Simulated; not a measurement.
Task: These are the eigenvalues of the occupied orbitals of an atom or ion with whole-number occupations (eV). All-electron calculation, scalar-relativistic Kohn-Sham, BLYP, spin-polarised, spherical densities, finite nucleus; Fermi nuclear charge, rms radius of each element as measured or else 0.836 A^(1/3) + 0.57 fm. Program: a radial shooting solver on a logarithmic mesh with Libxc functionals.

1s down: -154222.9
1s up: -154222.9
2s up: -30551.27
2s down: -30551.24
2p up: -24297.57
2p down: -24297.54
3s up: -8327.037
3s down: -8326.199
3p up: -6633.600
3p down: -6632.696
3d up: -5415.302
3d down: -5414.579
4s up: -2587.763
4s down: -2587.251
4p up: -2036.034
4p down: -2035.601
4d up: -1571.217
4d down: -1570.718
4f up: -1112.081
4f down: -1111.283
5s up: -942.6427
5s down: -940.1548
5p up: -758.2006
5p down: -755.1715
5d up: -588.3166
5d down: -585.0169
6s up: -448.5239
6s down: -445.7809
5f up: -423.2273

Which element is it, and in what charge state? The configuration may be excited. Open shells, if any, are filled with parallel spins first.

Result: Z = 103, lawrencium, charge +20: Lr20+ in [Hg] 5f3. The list shows which subshells hold electrons but not how many an open one holds; the 1s level, -5667.6 hartree, gives Z - s = 106.5 by -(Z - s)^2/2, which with screening and relativity narrows Z to a few neighbours, and the depths of the outer levels then fix element, charge and occupations together.

The run behind this took 0.31 s of wall time on one thread (processor not recorded).
